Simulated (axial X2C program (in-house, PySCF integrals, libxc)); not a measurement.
Spin–orbit effects down a group: molecules with Be (ions), CCSD

Calculated with an in-house relativistic program for diatomic molecules, spin-free (one-electron X2C) or two-component (2c: spin–orbit coupling with atomic mean-field Coulomb and Gaunt terms, which also bring small scalar terms), in Dyall basis sets with cores contracted in-house; open shells are unrestricted.

Basis sets: At dyall-cv3z, Be dyall-cv3z, Br dyall-cv3z, Cl dyall-av3z, F dyall-av3z, I dyall-cv3z. Frozen shells (counts by l): BeF⁺ F 1s, Be 1s, 8 electrons correlated; BeCl⁺ Cl 2s1p, Be 1s, 8 electrons correlated; BeBr⁺ Br 3s2p1d, Be 1s, 8 electrons correlated; BeI⁺ I 4s3p2d, Be 1s, 8 electrons correlated; BeAt⁺ At 5s4p3d1f, Be 1s, 8 electrons correlated. Coupled cluster in natural virtuals with an MP2 remainder. Where the outer core of a metal is frozen, bonds come out longer and ionisation energies lower.

| molecule | spin-free state | Re (Å) | ωe (cm⁻¹) | De (eV) | 2c state | Re 2c (Å) | ωe 2c (cm⁻¹) | De 2c (eV) |
| --- | --- | --- | --- | --- | --- | --- | --- | --- |
| BeF⁺ | M_S = 0, Λ = 0 | 1.319 | 1454.5 | 5.93 | Ω = 0 | 1.319 | 1454.4 | 5.91 |
| BeCl⁺ | ? | ? | ? | ? | ? | ? | ? | ? |
| BeBr⁺ | M_S = 0, Λ = 0 | 1.868 | 869.3 | 3.87 | Ω = 0 | 1.869 | 867.4 | 3.73 |
| BeI⁺ | M_S = 0, Λ = 0 | 2.077 | 748.7 | 3.41 | Ω = 0 | 2.082 | 737.6 | 3.13 |
| BeAt⁺ | M_S = 0, Λ = 0 | 2.167 | 683.0 | 3.22 | Ω = 0 | 2.212 | 590.3 | 2.32 |

(1) Estimate the 2c Re and ωe of BeCl⁺ as the mean of its neighbours in the table.

Fragments in 2c: F + Be+, Cl + Be+, Br + Be+, I + Be+, At+ + Be. Each entry is the lowest single determinant of a limited PBE0 search at one distance. De goes to single-determinant-based atoms at the same level (for ions the charge split of lowest energy) and is withheld (n/a) where an atom does not fit its ground term or J level. Main or longest-lived isotopes.

Answers

(1) Re ≈ 1.594 Å, ωe ≈ 1160.9 cm⁻¹. The CCSD runs give the row below, so the estimate misses by -0.131 Å and 146.0 cm⁻¹.

```csv
molecule,spin-free state,Re (Å),ωe (cm⁻¹),De (eV),2c state,Re 2c (Å),ωe 2c (cm⁻¹),De 2c (eV)
BeCl⁺,"M_S = 0, Λ = 0",1.725,1015.2,4.34,Ω = 0,1.725,1014.9,4.31
```

Run times: 10 timed runs behind this (inputs of 2 atoms) took 10 to 26 s of wall time each (median 13 s), on one thread of Arm Neoverse V1 or Intel Xeon Platinum 8488C (Sapphire Rapids). The hosts were shared with other jobs, which can slow a run.
